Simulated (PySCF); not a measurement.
Choosing a molecule for a target property.

Species are written as SMILES; each is one conformer at its optimised geometry, gas phase, non-relativistic unless stated; the electronic structure was computed with PySCF and density fitting.

Dipoles, sizes and rotational constants follow the conformer. The torsions of the flexible species, by atom-mapped SMILES:
- `[CH2:1]=[C:2]([CH2:3][F:4])[c:5]1[cH:6][o:7][cH:8][n:9]1`: C1–C2–C3–F4 0°, C1–C2–C5–C6 0°
- `[CH2:1]=[CH:2][CH2:3][Si@H:4]([OH:5])[C:6]#[C:7][CH3:8]`: C1–C2–C3–Si4 -101°, C2–C3–Si4–O5 56°, H–O5–Si4–C3 -42°
- `[CH3:1][S:2][C:3]([F:4])([F:5])[F:6]`: C1–S2–C3–F4 60°
- `[CH3:1][CH2:2][c:3]1[cH:4][cH:5][o:6][c:7]1[SiH3:8]`: C1–C2–C3–C4 -95°
- `[CH3:1][O:2][Si:3]1([CH3:4])[CH:5]=[CH:6][CH:7]=[CH:8]1`: C1–O2–Si3–C4 180°
- `[CH2:1]=[CH:2][SiH2:3][O:4][C:5]1=[CH:6][CH2:7][CH2:8]1`: C1–C2–Si3–O4 178°, C2–Si3–O4–C5 180°, Si3–O4–C5–C6 178°
- `[CH3:1]/[C:2](=[CH:3]/[Cl:4])[C:5](=[O:6])[Cl:7]`: C1–C2–C5–O6 173°

The conformers of `N#CC1=C[C@H](F)COC1` aren't listed.

Question: Wanted: lowest triplet excitation (Tamm–Dancoff) below 2.6 eV (TDA CAM-B3LYP/def2-SVPD) and electronic spatial extent ⟨r²⟩ about the centre of nuclear charge below 1400 bohr² (CAM-B3LYP/def2-SVPD), at GFN2-xTB geometries. Which candidate meets both?
A. `CSC(F)(F)F`
B. `CCc1ccoc1[SiH3]`
C. `CO[Si]1(C)C=CC=C1`
D. `FCC(c1cocn1)=C`
E. `c1(pcc(cp1)C)Cl`
F. `C=CC[Si@H](O)C#CC`

Answer: C. Computed values:
| species | lowest triplet excitation (Tamm–Dancoff) | electronic spatial extent ⟨r²⟩ about the centre of nuclear charge |
| --- | --- | --- |
| CO[Si]1(C)C=CC=C1 | 2.49 eV | 1146 bohr² |
| c1(pcc(cp1)C)Cl | 2.80 eV | 1655 bohr² |
| FCC(c1cocn1)=C | 3.24 eV | 1290 bohr² |
| CCc1ccoc1[SiH3] | 3.78 eV | 1246 bohr² |
| C=CC[Si@H](O)C#CC | 4.34 eV | 1604 bohr² |
| CSC(F)(F)F | 5.00 eV | 625 bohr² |

Question: Wanted: HOMO–LUMO gap between 8.2 eV and 9.5 eV (CAM-B3LYP/def2-SVPD) and HOMO energy below -9.4 eV (CAM-B3LYP/def2-SVPD), at GFN2-xTB geometries. Which candidate meets both?
A. `C=C[SiH2]OC1=CCC1`
B. `N#CC1=C[C@H](F)COC1`
C. `C=CC[Si@H](O)C#CC`
D. `C=C(CF)c1cocn1`
E. `C/C(=C/Cl)C(=O)Cl`
F. `S(C(F)(F)F)C`
G. `Cc1cpc(Cl)pc1`

Answer: B. Computed values:
```csv
species,HOMO–LUMO gap,HOMO energy
Cc1cpc(Cl)pc1,7.10 eV,-8.34 eV
C/C(=C/Cl)C(=O)Cl,7.94 eV,-9.26 eV
C=C(CF)c1cocn1,8.06 eV,-8.07 eV
C=C[SiH2]OC1=CCC1,8.27 eV,-7.72 eV
N#CC1=C[C@H](F)COC1,8.84 eV,-9.57 eV
C=CC[Si@H](O)C#CC,9.37 eV,-8.44 eV
S(C(F)(F)F)C,9.64 eV,-8.97 eV
```

Question: Wanted: lowest singlet excitation between 5.7 eV and 6 eV (TDDFT CAM-B3LYP/def2-SVPD) and static isotropic polarisability below 78 au (CAM-B3LYP/def2-SVPD), at GFN2-xTB geometries. Which candidate meets both?
A. `C=C(CF)c1cocn1`
B. `S(C(F)(F)F)C`
C. `C/C(=C/Cl)C(=O)Cl`
D. `N#CC1=C[C@H](F)COC1`
E. `Cc1cpc(Cl)pc1`
F. `C=C[SiH2]OC1=CCC1`
G. `C=CC[Si@H](O)C#CC`

Answer: D. Computed values:
```
            species  lowest singlet excitation  static isotropic polarisability
      Cc1cpc(Cl)pc1                    3.99 eV                         122.0 au
  C/C(=C/Cl)C(=O)Cl                    4.18 eV                          81.2 au
     C=C(CF)c1cocn1                    5.32 eV                          78.7 au
       S(C(F)(F)F)C                    5.55 eV                          48.8 au
N#CC1=C[C@H](F)COC1                    5.81 eV                          77.0 au
  C=CC[Si@H](O)C#CC                    5.95 eV                         100.8 au
  C=C[SiH2]OC1=CCC1                    6.07 eV                          98.7 au
```

Question: Wanted: dipole moment between 1.1 D and 2 D (CAM-B3LYP/def2-SVPD) and smallest rotational constant above 0.8 GHz (GFN2-xTB), at GFN2-xTB geometries. Which candidate meets both?
A. `C=C[SiH2]OC1=CCC1`
B. `CCc1ccoc1[SiH3]`
C. `C=CC[Si@H](O)C#CC`
D. `C=C(CF)c1cocn1`

Answer: B. Computed values:
```
          species  dipole moment  smallest rotational constant
C=C[SiH2]OC1=CCC1         0.96 D                     0.667 GHz
  CCc1ccoc1[SiH3]         1.22 D                     0.980 GHz
C=CC[Si@H](O)C#CC         2.20 D                     0.764 GHz
   C=C(CF)c1cocn1         2.66 D                     0.816 GHz
```

Cost: 9 timed runs behind this (TDDFT CAM-B3LYP/def2-SVPD; inputs of 9 to 18 atoms) took 16 s to 2.2 min of wall time each (median 89 s), on one thread of various AMD EPYC, Arm Neoverse and Intel Xeon processors (where recorded). Some hosts were shared with other jobs, which can slow a run.
